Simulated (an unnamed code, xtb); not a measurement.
# Isomers of CH2AlCuGe in order of energy

4 gas-phase structures of CH2AlCuGe, found in a search over its isomers (lower ones may exist). Each was relaxed with GFN2-xTB; where two conformers were screened, the lower at r2SCAN-D4/def2-SVP is listed:

A. `[Cu][AlH][CH]=[Ge]`, a singlet
B. a singlet given by its coordinates
C. a singlet given by its coordinates
D. `[Cu][Al]1[CH2][Ge]1`, a triplet

B (Å):

```xyz
6

C    -2.1234    2.2164    1.2624
Al   -0.4009    1.9140    0.5274
Cu    0.9266    1.8366    2.4681
Ge   -1.5156    2.3946    3.0255
H    -3.1778    2.3557    1.0267
H     0.2009    1.7518   -0.9113
```

Close contacts (Å): C1–Al2 1.90, C1–Ge4 1.87, Al2–Cu3 2.35, Cu3–Ge4 2.57, C1–H5 1.09, Al2–H6 1.57.

C (Å):

```
atom    x (Å)    y (Å)    z (Å)
   C   0.5053   0.3138   1.1862
  Al  -0.4941   1.3692  -0.0506
  Cu  -1.1763   0.3989   2.2064
  Ge   1.1756  -0.6726   2.5331
   H  -2.0411   1.7294   0.3745
   H  -0.2605   2.0365  -1.4444
```

Close contacts (Å): C1–Al2 1.91, C1–Cu3 1.97, C1–Ge4 1.80, Al2–Cu3 2.55, Cu3–Ge4 2.61, Al2–H5 1.64, Al2–H6 1.56.

**Question.** Estimate their order in r2SCAN-D4/def2-SVP energy at these geometries, lowest first.

**Answer.** Calculated order at r2SCAN-D4/def2-SVP: B (0.0), C (59.1), D (109.8), A (117.7) kJ/mol.

Energies above the lowest of each column, in kJ/mol (a dash: not run or not comparable):

| structure | GFN2-xTB | HF/STO-3G | r2SCAN-D4/def2-SVP |
| --- | --- | --- | --- |
| B | 33.9 | 579.6 | 0.0 |
| C | 0.0 | 505.3 | 59.1 |
| D | – | 0.0 | 109.8 |
| A | 26.0 | 611.3 | 117.7 |

r2SCAN-D4/def2-SVP puts B lowest; GFN2-xTB picks C, HF/STO-3G picks D. Some further structures that were screened fall inside this span and aren't listed. Flexible structures stand in one conformer each, not always the lowest. No reliable frequencies are at hand for these structures. GFN2-xTB has no spin polarisation and isn't compared across spin states. Open shells are spin-unrestricted, some with notable spin contamination.

Programs: unnamed code, xtb 6.7.1.

Wall time of the runs with 6 atoms in the input: unnamed code (13 runs), 2.4 to 51 s each. They ran on 2 threads of Arm Neoverse V2. The hosts were shared with other jobs. The unnamed code was a development build.
